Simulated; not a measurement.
A run for the program: U-B3LYP/cc-pVTZ on BFH2 (SMILES BF), a point of a bond scan (R = 1.454 Å).

Input:
```yaml
crystal:
  periodic: [false, false, false]
  atoms:
    - {symbol: B, position_ang: [-0.09665943, -0.34946881, -0.56788092]}
    - {symbol: H, position_ang: [-1.20053317, -0.38394530, -1.01906350]}
    - {symbol: H, position_ang: [0.84753501, -0.89230724, -1.05482534]}
    - {symbol: F, position_ang: [0.11187981, 0.40449758, 0.65730173]}
basis:
  gaussian:
    orbitals: cc-pVTZ
hamiltonian:
  xc: {name: B3LYP}
magnetization: {spin_polarized: true, initial_magnetization: 0}
```

Output:

```
WARN dft: RAYON_NUM_THREADS=1 ignored (pool sized by the plan → 1); use --threads N
Functional definition: B3LYP
integrals: 0.01 GiB planned
478 factors; their error is unknown
mean field: 0.21 GiB planned
mean field evaluation 1: about -3426.7189 eV, gradient 1.9e1 eV
mean field evaluation 2: about -3424.9550 eV, gradient 3.3e1 eV
mean field evaluation 4: about -3427.8609 eV, gradient 5.6e-1 eV
mean field evaluation 8: about -3427.8542 eV, gradient 5.8e-3 eV
mean field -3427.85423071 eV, -125.9713194956 hartree, gradient 1.3e-5 eV, S^2 0.000000; 0 other end points of the search recorded, 0 dependent functions left out
reference -3427.85441660 eV, -125.9713263267 hartree; 8, 8 occupied and 80, 80 virtual orbitals, 478 factors
Total energy: -3427.85441660 eV, -125.9713263267 hartree
```

The run converged.

Cost: roughly 0.6 core-seconds.
